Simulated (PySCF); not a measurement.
AtF, MP2: how much the basis matters

PySCF, RHF reference; singlet, unpaired electrons none; De to At + F without counterpoise correction. Frozen cores follow the default of each basis and core potential.

| basis | relativity | functions | Re (Å) | ωe (cm⁻¹) | De (eV) | frozen orbitals |
| --- | --- | --- | --- | --- | --- | --- |
| cc-pVDZ-PP/cc-pVDZ | scalar-relativistic core potentials | 37 | 2.053 | 577 | 2.23 | 5 |
| def2-SVP | scalar-relativistic core potentials | 40 | 2.046 | 583 | 2.37 | 5 |
| aug-cc-pVDZ-PP/aug-cc-pVDZ | scalar-relativistic core potentials | 55 | 2.035 | 585 | 2.95 | 5 |
| def2-SVPD | scalar-relativistic core potentials | 58 | 2.054 | 576 | 2.90 | 5 |
| def2-TZVPP | scalar-relativistic core potentials | 81 | 2.003 | 593 | 2.95 | 5 |

Task: How does each smaller set differ from the one with most functions, def2-TZVPP?

Result: cc-pVDZ-PP/cc-pVDZ: +5.0 pm, -2.7 % in ωe, -0.72 eV in De; def2-SVP: +4.3 pm, -1.7 % in ωe, -0.58 eV in De; aug-cc-pVDZ-PP/aug-cc-pVDZ: +3.2 pm, -1.3 % in ωe, +0.00 eV in De; def2-SVPD: +5.1 pm, -2.9 % in ωe, -0.05 eV in De. All at MP2; the set with most functions is neither the basis-set limit nor always the best.

Correlated steps freeze 5 core orbitals. Correlated levels converge slowly with the basis: in double zeta they bind strong bonds too weakly, by up to about 1 eV, and carry superposition errors of some tenths. These are scalar-relativistic numbers at best; spin–orbit coupling would shift them, the dissociation energy most. Where the molecule has an RHF reference, its open-shell atoms are computed with UHF.
